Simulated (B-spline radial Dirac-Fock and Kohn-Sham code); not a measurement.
# Electron momentum distribution of Rf⁷⁹⁺: Compton profiles

System: rutherfordium as Rf⁷⁹⁺ in the configuration 1s2 2s2 2p6 3s2 3p6 3d7 (predicted ground configuration).

Method: the impulse approximation on Dirac-Fock densities. Computed with an atomic code on a B-spline grid. pz is in atomic units of momentum; subshell profiles are per electron, for a selection of subshells; open shells are spread over both j values by their weights.

| pz | J total | J 2p1/2 | J 3d3/2 | J 3d5/2 |
| --- | --- | --- | --- | --- |
| 0 | 0.5379 | 0.0103 | 0.0196 | 0.0204 |
| 1.3 | 0.5361 | 0.0103 | 0.0196 | 0.0204 |
| 2 | 0.5336 | 0.0103 | 0.0196 | 0.0204 |
| 2.8 | 0.5295 | 0.0103 | 0.0196 | 0.0204 |
| 4.1 | 0.5198 | 0.0103 | 0.0196 | 0.0204 |
| 5.9 | 0.5001 | 0.0103 | 0.0196 | 0.0204 |
| 8.6 | 0.4579 | 0.0102 | 0.0194 | 0.0202 |
| 13 | 0.3678 | 0.0101 | 0.0181 | 0.0187 |
| 18 | 0.2652 | 0.00971 | 0.0147 | 0.0148 |
| 26 | 0.1523 | 0.00854 | 0.00793 | 0.00750 |
| 38 | 0.07293 | 0.00608 | 0.00222 | 0.00190 |
| 55 | 0.03033 | 0.00313 | 0.000338 | 0.000253 |
| 80 | 0.01154 | 0.00108 | 3.10e-05 | 1.91e-05 |
| 120 | 0.003971 | 0.000243 | 1.76e-06 | < 1e-6 |

J(0) = 0.5379. The 3p3/2 subshell gives the largest part, 23 %.

Mean momentum ⟨p⟩ by subshell (a.u.): 1s1/2 145, 2s1/2 51.4, 2p1/2 65.8, 2p3/2 48.1, 3s1/2 25.7, 3p1/2 30.3, 3p3/2 25.3, 3d3/2 30.0, 3d5/2 28.7.
